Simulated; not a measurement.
Computed with an electronic-structure code on PBE0-D4/def2-TZVP structures; ΔE is electronic, products minus reactants. CBS: MP2 limit from def2 TZ/QZ plus the TZ coupled-cluster correction, frozen cores. DFT in def2-TZVPP. For Ga outer-core shells are correlated without core-valence functions, which leaves a few kJ/mol of doubt a bond. Scalar relativity is left out up to krypton. One conformer a species, not always the lowest.

`CC1=CC(C)=[O+][B-](C)(C)O1` + `O[CH2][Ga]([F])[Cl]` → `CB(C)CO` + `CC1=CC(C)=[O+][Ga-]([F])([Cl])[O]1`  (redistribution)

```json
{"level": "ωB97M-V", "ΔE (kJ/mol)": "-30.5"}
{"level": "r2SCAN", "ΔE (kJ/mol)": "-36.3"}
```

Problem. What does CCSD(T)/CBS give? (Best estimate.)

Solution. The calculation gave: -33.9 kJ/mol. The listed levels differ from it by 3.4, -2.4 kJ/mol.

Largest T1 diagnostic among the species: 0.015.

From PBE to PBE0 (25 % exact exchange), in def2-TZVPP and without D4, ΔE moves by −13.2 kJ/mol. In def2-TZVPP, CCSD(T) changes the Hartree–Fock value by +42.3 kJ/mol (the triples alone add +6.2 kJ/mol) and MP2 changes it by +48.4 kJ/mol.

CCSD(T)/CBS has its own doubt, a few kJ/mol and more with outer-core shells, so smaller differences from it don't rank the levels.

Wall-clock times of runs on species here (8 to 23 atoms): PBE0-D4/def2-TZVPP single point (4 runs), 2.3 to 10 s each on 4 threads, plus one NVIDIA H100 GPU for 2 of the runs; PBE0-D4/def2-TZVP vibrational analysis, 4.5 min on 4 threads. They ran on various AMD EPYC, Arm Neoverse and Intel Xeon processors. The hosts and some GPUs were shared, so the times are rough. The program was a development build.
